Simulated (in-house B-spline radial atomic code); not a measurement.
Whole-atom quantities along the 22-electron series, configuration [Ar] 3d4. Breit and QED terms are first order and not part of the total energy; the density at the nucleus is averaged over the nuclear charge. Computed with an all-electron radial atomic-structure program (B-spline basis): Dirac-Hartree-Fock, average of the configuration, finite nuclei.

```
  ion    Z  E/Z² (Eh)  Σ<r²> (bohr²)  n(0)/Z³ (bohr⁻³)  Lamb diamagnetic shielding (ppm)  repulsion over attraction  Breit energy (eV)  self-energy (eV)  vacuum polarisation (eV)  Dirac less non-relativistic energy (Eh)
Pu72+   94    -2.6995        0.27679            7.5602                           10739.9                   0.042341             937.05            1001.3                   -244.71                                 -2536.28
Am73+   95    -2.7106        0.26922            7.9448                           10937.8                   0.041751             972.66           1049.03                   -260.58                                 -2667.63
Cm74+   96    -2.7219        0.26191            8.4433                           11141.2                   0.041165            1009.47           1098.95                   -277.81                                 -2805.54
Bk75+   97    -2.7334        0.25486            8.8954                           11348.6                   0.040589            1047.38           1151.09                   -295.93                                 -2949.12
Cf76+   98          ?              ?                 ?                                 ?                          ?                  ?                 ?                         ?                                        ?
Es77+   99          ?              ?                 ?                                 ?                          ?                  ?                 ?                         ?                                        ?
Fm78+  100     -2.769        0.23508            10.358                           12000.8                   0.038902             1168.4           1321.92                   -357.64                                 -3419.19
Md79+  101    -2.7813        0.22892            10.931                           12229.5                   0.038351            1211.36           1384.19                   -381.15                                 -3590.29
No80+  102    -2.7938        0.22296            11.544                           12464.5                   0.037804            1255.71            1449.4                   -406.28                                 -3769.09
Lr81+  103    -2.8066        0.21719            12.136                             12705                   0.037265            1301.43           1517.75                   -432.89                                 -3955.42
Rf82+  104    -2.8196         0.2116            12.831                           12953.1                   0.036729            1348.71           1589.54                   -461.63                                 -4150.62
Db83+  105          ?              ?                 ?                                 ?                          ?                  ?                 ?                         ?                                        ?
Sg84+  106    -2.8466        0.20094            14.372                           13471.3                   0.035669            1448.01           1744.55                   -525.38                                 -4567.83
Bh85+  107    -2.8605        0.19585            15.227                           13742.3                   0.035145            1500.17           1828.41                   -560.73                                 -4790.69
```

**Question.** Fill in the row of Cf76+.

**Answer.** E/Z² (Eh): -2.7451; Σ<r²> (bohr²): 0.24804; n(0)/Z³ (bohr⁻³): 9.3483; Lamb diamagnetic shielding (ppm): 11560.7; repulsion over attraction: 0.040021; Breit energy (eV): 1086.46; self-energy (eV): 1205.54; vacuum polarisation (eV): -315.16; Dirac less non-relativistic energy (Eh): -3098.95.

**Question.** Fill in the row of Es77+.

**Answer.** E/Z² (Eh): -2.7569; Σ<r²> (bohr²): 0.24145; n(0)/Z³ (bohr⁻³): 9.8533; Lamb diamagnetic shielding (ppm): 11778.2; repulsion over attraction: 0.039458; Breit energy (eV): 1126.8; self-energy (eV): 1262.44; vacuum polarisation (eV): -335.77; Dirac less non-relativistic energy (Eh): -3255.68.

**Question.** Fill in the row of Db83+.

**Answer.** E/Z² (Eh): -2.833; Σ<r²> (bohr²): 0.20619; n(0)/Z³ (bohr⁻³): 13.575; Lamb diamagnetic shielding (ppm): 13208.4; repulsion over attraction: 0.036197; Breit energy (eV): 1397.55; self-energy (eV): 1665.03; vacuum polarisation (eV): -492.4; Dirac less non-relativistic energy (Eh): -4354.62.

**Question.** With what power of Z does the column «Dirac less non-relativistic energy (Eh)» change over this range?

**Answer.** A fit of the logarithm of its size against log Z from Z = 94 to 107 has slope 4.91. An unscreened hydrogenic electron would give 4 at low Z; screening and relativity both raise the apparent power.

Timing: 28 timed runs behind this took 0.03 to 1 s of wall time each (median 0.2 s), on one thread (processor not recorded).
